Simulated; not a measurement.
Neutral rutherfordium, 104 electrons, occupied as [Rn] 5f14 6d2 7s1.5 6f0.5 (fractional occupations, a model configuration).

Calculated with a radial shooting solver on a logarithmic mesh with Libxc functionals: scalar-relativistic Kohn-Sham, LDA (Slater exchange, Perdew-Wang correlation), spin-unpolarised, spherical densities, finite nucleus; Fermi nuclear charge, rms radius 5.95 fm (estimated from 0.836 A^(1/3) + 0.57 fm).

Energy parts (hartree):
total: -38442.5390
kinetic: 48060.0925
electron-nucleus: -99948.5744
Hartree: 14020.4578
exchange-correlation: -574.5148

Orbitals (lengths in bohr, moments of r in powers of bohr; r(max) is where P^2 peaks; r(90%) holds 90 % of the orbital's charge):
| orbital | occ. | eigenvalue (hartree) | <r> | r(90%) | <r^2> | r(max) |
|---|---|---|---|---|---|---|
| 1s | 2 | -5789.319 | 0.01125 | 0.0212 | 0.0001814 | 0.006359 |
| 2s | 2 | -1137.785 | 0.04715 | 0.0742 | 0.002663 | 0.03950 |
| 2p | 6 | -897.0517 | 0.04577 | 0.0752 | 0.002578 | 0.03522 |
| 3s | 2 | -298.2238 | 0.1222 | 0.180 | 0.01715 | 0.1130 |
| 3p | 6 | -233.1716 | 0.1295 | 0.194 | 0.01950 | 0.1191 |
| 3d | 10 | -187.1422 | 0.1187 | 0.184 | 0.01646 | 0.09803 |
| 4s | 2 | -81.30956 | 0.2617 | 0.374 | 0.07727 | 0.2504 |
| 4p | 6 | -60.17607 | 0.2878 | 0.415 | 0.09399 | 0.2741 |
| 4d | 10 | -42.64505 | 0.2971 | 0.438 | 0.1014 | 0.2765 |
| 4f | 14 | -25.36756 | 0.2851 | 0.436 | 0.09410 | 0.2348 |
| 5s | 2 | -19.35516 | 0.5249 | 0.739 | 0.3081 | 0.5048 |
| 5p | 6 | -12.46441 | 0.5995 | 0.851 | 0.4035 | 0.5693 |
| 5d | 10 | -6.32980 | 0.6880 | 0.997 | 0.5374 | 0.6317 |
| 6s | 2 | -2.94906 | 1.141 | 1.62 | 1.455 | 1.045 |
| 6p | 6 | -1.34062 | 1.460 | 2.12 | 2.404 | 1.282 |
| 5f | 14 | -0.75063 | 0.9424 | 1.48 | 1.073 | 0.7419 |
| 7s | 1.5 | -0.31095 | 3.155 | 4.61 | 11.23 | 2.706 |
| 6d | 2 | -0.18125 | 2.632 | 4.20 | 8.323 | 1.932 |
| 6f | 0.5 | -0.01054 | 26.95 | 35.9 | 773.8 | 25.81 |

The highest occupied level is 6f at -0.287 eV. Summed over all electrons, <r^2> = 464.5 bohr^2, which gives a Langevin (diamagnetic) susceptibility term of -368 x 10^-6 cm^3/mol.

Run time: the calculation behind this took 0.26 s on one thread (processor not recorded).
